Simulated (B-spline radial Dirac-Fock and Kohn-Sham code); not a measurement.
Kohn-Sham estimates against Dirac-Fock for the levels of Am³⁺

System: americium as Am³⁺, [Rn] 5f4 7s2 (an excited configuration).

The density-functional columns are spherical, spin-unpolarised Dirac-Kohn-Sham results without Breit or QED terms: −ε is minus the orbital energy of the initial state and ΔSCF the difference of two total energies. The reference in the last column comes from relaxed Dirac-Fock hole states (ΔSCF) with Breit and QED corrections and a finite nucleus. All numbers are from a radial B-spline solver, in eV; a selection of levels is shown. The Kohn-Sham columns are given as differences from the reference. For the 1s level of heavy atoms much of the gap between ΔSCF and the reference is the Breit and QED part, -824.6 eV here; for other levels the error of the functional can be larger.

```
     level  LDA −ε − DF  LDA ΔSCF − DF  Dirac-Fock
    K (1s)         +9.5         +823.3    125020.0
   L1 (2s)       -187.5          -29.1     23864.8
L2 (2p1/2)       -108.1         +100.6     23001.8
L3 (2p3/2)       -156.9           +1.6     18561.4
   M1 (3s)       -121.9          -72.9      6192.9
M2 (3p1/2)        -95.6          -42.3      5802.1
M3 (3p3/2)        -98.1          -52.9      4761.6
M4 (3d3/2)        -72.8          -18.2      4151.7
M5 (3d5/2)        -76.1          -24.2      3947.1
   N1 (4s)        -73.8          -51.3      1680.4
N2 (4p1/2)        -62.5          -39.9      1501.9
N3 (4p3/2)        -61.0          -40.6      1223.8
N4 (4d3/2)        -45.7          -25.1       940.4
N5 (4d5/2)        -45.5          -25.4       889.8
N6 (4f5/2)        -23.8           -2.8       514.9
N7 (4f7/2)        -24.2           -3.4       501.8
   O1 (5s)        -29.5          -17.5       424.5
O2 (5p1/2)        -23.2          -11.5       351.1
O3 (5p3/2)        -24.2          -13.5       283.2
O4 (5d3/2)        -12.5           -2.4       172.3
O5 (5d5/2)        -12.5           -2.7       162.0
 O6,7 (5f)         -5.5           +2.4       47.34
   P1 (6s)        -10.1           -3.0       98.63
P2 (6p1/2)         -5.6           +1.2       73.15
P3 (6p3/2)         -5.1           +1.0       59.82
   Q1 (7s)         -1.3           +2.3       28.30
```

Values without a named source are computed, but for edge energies of neutral atoms, which are taken from tables.
